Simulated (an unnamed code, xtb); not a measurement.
One start relaxed at several levels (xtb for GFN2-xTB, else the unnamed code in def2-TZVP; the unnamed code runs unrestricted): C3H11Si2, drawn as C[CH][SiH2]C[SiH3].

```xyz
16

C      0.9903    -0.9897     0.6578
Si    -0.2912     0.2248     0.0516
C      0.2538     0.9321    -1.5947
C     -0.7570     1.9401    -2.1191
Si     0.4519    -1.7009     2.2976
H      1.1011    -1.8093    -0.0813
H      1.9623    -0.4698     0.7822
H     -1.5801    -0.4634    -0.1147
H     -0.4375     1.3139     1.0288
H      0.3799     0.1061    -2.3257
H     -0.8665     2.7810    -1.4021
H     -0.3994     2.3463    -3.0879
H     -1.7436     1.4542    -2.2768
H      1.4647    -2.6562     2.7699
H      0.3066    -0.6162     3.2799
H     -0.8353    -2.3929     2.1344
```
Charge 0, spin multiplicity 2.

Bonds are judged by distance (1.2 times the sum of covalent radii, 1.32 for bridging hydrogen, 1.5 where pieces are held stiffly; atoms across a flat four-ring of two O, N, S or halogen bridges, and doubly bridged s-block atoms, are not joined).

The multiplicity alone is fixed; the levels may sit in different spatial states.

```
level                                                      first stationary point  lowering from it (kcal/mol)  final structure  point group  C–C bonds (Å)  C–Si bonds (Å)   C–H bonds (Å)  lowest mode (cm⁻¹)  rough cost (core-s, shared machine)
----------  ---------------------------------------------------------------------  ---------------------------  ---------------  -----------  -------------  --------------  --------------  ------------------  -----------------------------------
GFN2-xTB                                                                  minimum                          0.0       same bonds           Cs          1.477  1.850 to 1.900  1.082 to 1.094                  27                                    -
PBE-D3(BJ)  very flat minimum (lowest mode 18 cm⁻¹; its symmetry is not resolved)                          0.0       same bonds           C1              ?               ?               ?                  18                                  700
```

### Question
Estimate the withheld PBE-D3(BJ) entries.

### Answer

- PBE-D3(BJ), C–C bonds (Å): 1.491
- PBE-D3(BJ), C–Si bonds (Å): 1.849 to 1.885
- PBE-D3(BJ), C–H bonds (Å): 1.096 to 1.107

GFN2-xTB: Another start of this set ends 15.0 kcal/mol lower at this level (CCC[SiH][SiH3]; C1).
GFN2-xTB: This xTB method has no spin polarisation; the multiplicity only sets the occupations.
PBE-D3(BJ): Another start of this set ends 20.5 kcal/mol lower at this level (C[SiH]C[SiH2]C; C1).
PBE-D3(BJ): At the end point <S²> = 0.75.
